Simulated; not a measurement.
Species: C III. Configuration: [He] 2s2.

All-electron calculation, Dirac Kohn-Sham, PBE, spin-unpolarised, spherical densities, finite nucleus; Fermi nuclear charge, rms radius 2.4702 fm. Program: a radial shooting solver on a logarithmic mesh with Libxc functionals.

Energy parts (hartree):
part                     energy
total                 -36.47795
kinetic                36.42683
electron-nucleus      -80.58450
Hartree                12.04309
exchange-correlation   -4.36337

Orbitals (lengths in bohr, moments of r in powers of bohr; <r^-3> diverges for s and p1/2):
1s1/2: occ. 2; eigenvalue (hartree) -11.33855; <r> 0.2701; <r^2> 0.09878; <1/r> 5.654
2s1/2: occ. 2; eigenvalue (hartree) -1.48388; <r> 1.361; <r^2> 2.184; <1/r> 1.061
2p1/2: occ. 0; eigenvalue (hartree) -1.16770; <r> 1.320; <r^2> 2.138; <1/r> 0.9762
2p3/2: occ. 0; eigenvalue (hartree) -1.16714; <r> 1.320; <r^2> 2.140; <r^-3> 2.870; <1/r> 0.9755

The highest occupied level is 2s1/2 at -40.378 eV. The density falls to 0.001 e/bohr^3 at r = 2.79 bohr. For comparison, the ionisation energy in NIST's Atomic Spectra Database is 47.888 eV (measured). In exact Kohn-Sham theory the highest level is minus the ionisation energy, but local and semilocal functionals leave it too shallow, through self-interaction and a potential that decays too fast; potentials with the right tail come closer.

The calculation behind this took 0.03 s (wall time) on one thread (processor not recorded).
